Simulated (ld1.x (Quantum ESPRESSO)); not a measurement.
**Pseudopotential generation for Dy (Z = 66): PAW, PW91, scalar-relativistic.**

Dy (Z = 66), PAW, made with ld1.x (Quantum ESPRESSO) 7.5 (PW91, scalar-relativistic). Core [Kr], reference 4d10 4f10 5s2 5p6 5d0 6s2 6p0. Waves: 5s (bound): rcut 1.95, rcutus 2.15 bohr; 6s (bound): rcut 1.95, rcutus 2.15 bohr; 5p (bound): rcut 2.05, rcutus 2.55 bohr; 6p (bound, empty): rcut 2.05, rcutus 2.55 bohr; 4d (bound): rcut 1.00, rcutus 1.10 bohr; 5d (bound, empty): rcut 1.00, rcutus 1.10 bohr; 4f (bound): rcut 1.50, rcutus 1.60 bohr; 4f channel at 0.65 Ry: rcut 1.50, rcutus 1.60 bohr. Local part: all-electron potential smoothed inside 1.60 bohr (lloc = -2). Core correction: Bessel-smoothed model core inside 0.75 bohr. Augmentation charge: BESSEL, radius 1.00 bohr.

All-electron outer shells of the reference configuration (PW91, scalar-relativistic, ld1.x):

| shell | level (eV) | outermost node (bohr) | outermost maximum (bohr) |
| --- | --- | --- | --- |
| 4s | -393.40 | 0.28 | 0.50 |
| 4p | -291.62 | 0.28 | 0.51 |
| 4d | -153.05 | 0.26 | 0.53 |
| 5s | -48.98 | 0.63 | 1.16 |
| 5p | -25.40 | 0.67 | 1.33 |
| 6s | -3.78 | 1.57 | 3.44 |
| 4f | -3.17 | – | 0.54 |
| 5d | -1.21 | 0.76 | 2.11 |
| 6p | -1.19 | 1.93 | 4.76 |

Problem. Does the generator finish with these settings?

Solution. Yes, a potential is produced and its reference levels are reproduced.

Problem. Is the overlap operator S = 1 + Σ q|β⟩⟨β| positive definite (Bessel basis up to 400 Ry)?

Solution. No: its lowest eigenvalue is -0.079, in the p channel, so the generalised eigenproblem breaks down once the basis is large enough.

Its largest configuration-test error is +12 meV (4d10 4f10 5s2 5p6 5d0 6s0 6p0). 3 of 7 tests not solved or not reliable. Not counted: 4d10 4f9 5s2 5p6 5d0 6s0 6p0 (solver errors, printed error -10012 eV); 4d10 4f10 5s2 5p6 5d0 6s1 6p1 (pseudo-atom not self-consistent, printed error +4.8 eV); 4d10 4f9 5s2 5p6 5d0 6s2 6p0 (solver errors, printed error -10770 eV).

The ghost test of this file was not conclusive. Its overlap operator is not positive definite in a basis up to 400 Ry (lowest eigenvalue p -0.08), so the file is unfit for use: the generalised eigenproblem breaks down once the basis is large enough, and its test numbers describe a broken file.

Run time: the calculation behind this took 8.5 s on one thread (processor not recorded).
